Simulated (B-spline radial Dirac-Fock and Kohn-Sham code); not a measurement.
**Dipole and non-dipole photoemission parameters of At⁵⁺ 3d5/2**

System: At⁵⁺, configuration [Xe] 4f14 5d10 6s2; threshold 2843.9 eV (orbital energy of the model). The computed values come from a B-spline atomic structure program: Dirac-Hartree-Slater photoionisation with a Latter tail; cross sections with all multipoles, angular parameters from the dipole term and its interference with E2.

The run's input, task.json:

```json
{"items": [{
  "Z": 85,
  "q": 5,
  "cfg": [[1, 0, 2], [2, 0, 2], [2, 1, 6], [3, 0, 2], [3, 1, 6], [3, 2, 10], [4, 0, 2], [4, 1, 6], [4, 2, 10], [4, 3, 14], [5, 0, 2], [5, 1, 6], [5, 2, 10], [6, 0, 2]],
  "A": 210,
  "rrms": 5.5391,
  "do": "xps",
  "hv": [60, 74.0, 80, 82.7, 94.5, 100, 114.0, 134.0, 168.0, 176.0, 190.0, 219.0, 290.0, 300, 739.0, 748.0, 756.0, 898.0, 1486.9, 1630.0, 2280.0, 3040.0, 4000, 4550.0, 5280.0, 5460.0, 8047.8, 9000.0, 10800.0, 12000]
}]}
```

Launch: `python xray2_run.py task.json out`

For linearly polarised light dσ/dΩ = σ/(4π) [1 + β P₂(cos θ) + (δ + γ cos²θ) sin θ cos φ], with θ from the polarisation vector and φ the angle between the beam and the projection of the electron momentum on the plane normal to the polarisation.

```
hν (eV)  σ (kb)      β       γ       δ
   3040     319  0.528  -0.168  -0.031
   4000     152  1.058  -0.202   0.021
   4550     105  1.153  -0.052   0.046
   5280       ?      ?       ?       ?
   5460    61.5  1.220   0.214   0.075
 8047.8    18.4  1.221   0.849   0.131
   9000    12.8  1.201   1.033   0.149
  10800    7.03  1.155   1.330   0.182
  12000    4.93  1.123   1.500   0.203
```

Task: Give the values at 5280 eV.

Result: σ = 68.0 kb, β = 1.212, γ = 0.162, δ = 0.070.
